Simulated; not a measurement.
Reactions of `[SiH3][SiH]1[CH2][AlH]1`.

Program: an electronic-structure code. Geometries: PBE0-D4/def2-TZVP. ΔE: electronic, gas phase. CBS: MP2 limit from def2 TZ/QZ plus the TZ coupled-cluster correction, frozen cores. This one scheme is used for every species. DFT in def2-TZVPP. def2 core potentials past Kr. For Br, Ge, Sn outer-core shells are correlated without core-valence functions, which leaves a few kJ/mol of doubt a bond. Scalar relativity is left out up to krypton. Each species was taken in one conformer, which may not be the lowest.

| reaction | CCSD(T)/CBS(def2) (eV) |
| --- | --- |
| `[SiH3][SiH]1[CH2][AlH]1` + `[CH3][GeH]([Cl])[Cl]` → `[CH3][Ge]([SiH3])([Cl])[Cl]` + `[CH2]1[AlH][SiH2]1` | -0.06 |
| `[SiH3][SiH]1[CH2][AlH]1` + `C=C[Si](N)(O)Cl` → `C=C[Si](N)(Cl)O[SiH3]` + `[CH2]1[AlH][SiH2]1` | ? |
| `[SiH3][SiH]1[CH2][AlH]1` + `C=C(C)C(=O)OC` → `C[SiH2][SiH]1[CH2][AlH]1` + `C=C(C)C(=O)O` | -0.84 |
| `[SiH3][SiH]1[CH2][AlH]1` + `NBO` → `NBO[SiH3]` + `[CH2]1[AlH][SiH2]1` | ? |
| `[SiH3][SiH]1[CH2][AlH]1` + `C[SiH3]` → `C[SiH2][SiH]1[CH2][AlH]1` + SiH₄ | 0.01 |
| `[SiH3][SiH]1[CH2][AlH]1` + `C[O][SnH]([Cl])[O][SiH3]` → `[SiH3][SiH2][SiH]1[CH2][AlH]1` + `C[O][SnH]([OH])[Cl]` | 1.01 |
| `[SiH3][SiH]1[CH2][AlH]1` + `F[CH2][AlH][Br]` → `F[SiH]1[CH2][AlH]1` + `[SiH3][CH2][AlH][Br]` | -2.59 |
| `[SiH3][SiH]1[CH2][AlH]1` + `C[SiH2][Al]1[CH2][SiH2]1` → `C[SiH2][SiH]1[CH2][AlH]1` + `[SiH3][Al]1[CH2][SiH2]1` | -0.03 |

(1) Fill in the missing values. (An estimate is asked.)

Largest T1 diagnostic: 0.014, for `C=C(C)C(=O)O`.

## Answers

(1) The program gave: `[SiH3][SiH]1[CH2][AlH]1` + `C=C[Si](N)(O)Cl` → `C=C[Si](N)(Cl)O[SiH3]` + `[CH2]1[AlH][SiH2]1`: -0.95 eV; `[SiH3][SiH]1[CH2][AlH]1` + `NBO` → `NBO[SiH3]` + `[CH2]1[AlH][SiH2]1`: -0.75 eV.

Wall-clock times of runs on species here (5 to 15 atoms): PBE0-D4/def2-TZVPP single point (21 runs), 0.45 to 8 s each on 2 to 4 threads, plus one NVIDIA H100 GPU for 5 of the runs; PBE0-D4/def2-TZVP vibrational analysis (12 runs), 9 s to 4.2 min each on 2 to 4 threads, plus one NVIDIA H100 GPU for one of the runs. They ran on various AMD EPYC, Arm Neoverse and Intel Xeon processors (where recorded). Some hosts and some GPUs were shared, and the program was a development build.
